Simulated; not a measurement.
Reaction (formal exchange of groups at the Se–C bond): `OC(F)([SiH3])[SeH]` + `CO[SiH2]F` → `F[SiH2]OC[SeH]` + `OC(F)[SiH3]`

Program: an electronic-structure code. Geometries: PBE0-D4/def2-TZVP. ΔE: electronic, gas phase. CBS: MP2 limit from def2 TZ/QZ plus the TZ coupled-cluster correction, frozen cores. For Se outer-core shells are correlated without core-valence functions, which leaves a few kJ/mol of doubt a bond. Scalar relativity is left out up to krypton. Each species was taken in one conformer, which may not be the lowest.

`OC(F)([SiH3])[SeH]`:

Z-matrix (Å, degrees):
```
C
F 1 1.386
Si 1 1.913 2 108.5
O 1 1.376 2 109.5 3 126.2
Se 1 1.971 2 109.3 3 -120.7
H 3 1.481 1 108.7 2 -179.5
H 3 1.491 1 107.5 2 61.9
H 3 1.482 1 109.2 2 -57.7
H 4 0.964 1 109.1 2 -71.6
H 5 1.468 1 92.8 2 56.8
```

`CO[SiH2]F`:

Z-matrix (Å, degrees):
```
C
O 1 1.412
H 1 1.094 2 110.6
H 1 1.091 2 108.3 3 119.2
H 1 1.096 2 111.7 3 -121.3
Si 2 1.623 1 125.2 3 82.5
F 6 1.598 2 111.1 1 -70.1
H 6 1.474 2 106.8 1 172.1
H 6 1.483 2 110.6 1 47.2
```

`F[SiH2]OC[SeH]`:

Z-matrix (Å, degrees):
```
Si
O 1 1.635
F 1 1.596 2 109.6
H 1 1.476 2 104.9 3 -116.8
H 1 1.476 2 113.1 3 119.8
C 2 1.392 1 128.1 3 -48.5
Se 6 1.963 2 115.7 1 -45.7
H 6 1.088 2 108.4 1 -167.2
H 6 1.093 2 111.3 1 72.5
H 7 1.469 6 94.6 2 -70.1
```

`OC(F)[SiH3]`:

```xyz
9

O     1.301   -0.384    0.902
C     0.077    0.210    0.687
F    -0.880   -0.342    1.543
Si   -0.459   -0.111   -1.120
H     1.649   -0.108    1.757
H     0.096    1.281    0.936
H    -0.463   -1.572   -1.367
H    -1.818    0.455   -1.309
H     0.497    0.571   -2.030
```

```json
{"species": "`OC(F)([SiH3])[SeH]`", "CCSD/CBS(def2) energy (Eh)": "-2905.73879"}
{"species": "`CO[SiH2]F`", "CCSD/CBS(def2) energy (Eh)": "-505.17587"}
{"species": "`F[SiH2]OC[SeH]`", "CCSD/CBS(def2) energy (Eh)": "-2905.86397"}
{"species": "`OC(F)[SiH3]`", "CCSD/CBS(def2) energy (Eh)": "-505.05297"}
```

(1) Work out ΔE.

Largest T1 diagnostic among the species: 0.012.

Answers

(1) ΔE = (-2905.86397) + (-505.05297) − (-2905.73879) − (-505.17587) = -0.00228 Eh = -0.06 eV. CCSD(T)/CBS gives -0.04 eV.

Leaving LDA and LC-ωPBE aside and taking each functional with its dispersion term where it has one, the values, not all of them listed here, spread over 0.08 eV, from BHLYP-D4 to B97M-V. LDA lies +0.03 eV from PBE without D4. From BLYP to BHLYP (50 % exact exchange), in def2-TZVPP and without D4, ΔE moves by −0.04 eV. In def2-TZVPP, CCSD(T) changes the Hartree–Fock value by +0.10 eV (the triples alone add +0.02 eV) and MP2 changes it by +0.11 eV.

Wall times of runs on species here (9 to 10 atoms): LC-wPBE/def2-TZVPP single point (3 runs), 2.7 to 3.2 s each; BHLYP-D4/def2-TZVPP single point (4 runs), 3.3 to 3.6 s each; PBE0-D4/def2-TZVPP single point (4 runs), 3.1 to 3.8 s each; PBE0-D4/def2-TZVP relaxation (4 runs), 28 to 52 s each; CCSD(T)/def2-TZVPP single point (4 runs), 97 s to 3.1 min each; PBE0-D4/def2-TZVP vibrational analysis (4 runs), 2.1 to 2.7 min each. They ran on 2 to 4 threads of various AMD EPYC, Arm Neoverse and Intel Xeon processors (where recorded). Some hosts were shared with other jobs. The program was a development build.
